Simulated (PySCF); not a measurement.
[Y(OCH3)2]+: from a saddle point downhill

PySCF 2.14.0, RKS PBE0, Y def2-SVP with ECP28, O def2-SVP, C def2-SVP, H def2-SVP; non-relativistic Hamiltonian with scalar-relativistic core potentials where named; density fitting; no spin-orbit coupling. Relaxed within the symmetry of its start, the geometry (C2v) is

```xyz
11

Y     0.0000    0.0000   -0.6431
O     1.6255    0.0000    0.4177
C     2.6245    0.0000    1.4041
H     3.6205    0.0000    0.9349
H     2.5363    0.8937    2.0415
H     2.5363   -0.8937    2.0415
O    -1.6255    0.0000    0.4177
C    -2.6245    0.0000    1.4041
H    -3.6205    0.0000    0.9349
H    -2.5363   -0.8937    2.0415
H    -2.5363    0.8937    2.0415
```

and its lowest harmonic modes are -48, -48, 63, 164, 192, 234 cm⁻¹ (negative: unstable). It was moved along the lowest mode and relaxed again, within the group Cs that the move left.

(1) Where does it end, and how much lower?

(2) How do the contacts change?

(3) Is the end a minimum?

State: singlet.

Results:

(1) In Cs, 0.000 eV lower, after 3 steps:
```xyz
11

Y     0.0000    0.0110   -0.6434
O     1.6257   -0.0024    0.4175
C     2.6243   -0.0143    1.4043
H     3.6005   -0.2499    0.9527
H     2.6924    0.9707    1.8922
H     2.3996   -0.7701    2.1733
O    -1.6257   -0.0024    0.4175
C    -2.6243   -0.0143    1.4043
H    -3.6005   -0.2499    0.9527
H    -2.3996   -0.7701    2.1733
H    -2.6924    0.9707    1.8922
```

(2) 
```json
{"contact": "Y1–O2 (OCH3)", "saddle (Å)": "1.941", "end (Å)": "1.941"}
{"contact": "Y1–O7 (OCH3)", "saddle (Å)": "1.941", "end (Å)": "1.941"}
```


(3) Probably not: 2 of the modes stay unstable (below −25 cm⁻¹), though so soft as to be near the noise; lowest modes -38, -37, 64, 164, 193, 235 cm⁻¹.

Timing: 4 timed runs behind this (inputs of 11 atoms) took 14 s to 2.1 min of wall time each, on 2 threads of Arm Neoverse V2. The hosts were shared, so the times are rough.
